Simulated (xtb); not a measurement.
The xtb input for silylene, SiH2, in its triplet state (an excited state; the ground state is a singlet):
```
$ xtb mol.xyz --gfn 2 --uhf 2 --opt vtight --json

# file mol.xyz
3

Si    -0.06884825     0.48390819     0.05573984
H     -1.28980696    -0.22290404     0.06198925
H      1.24953933    -0.18069279    -0.03283634
```

**Question.** Give the dipole moment at the level GFN2-xTB run with xtb.

**Answer.** 0.47 D

**Question.** What is the computed total energy at the end of the optimisation (GFN2-xTB)?

**Answer.** -2.608379 Ha
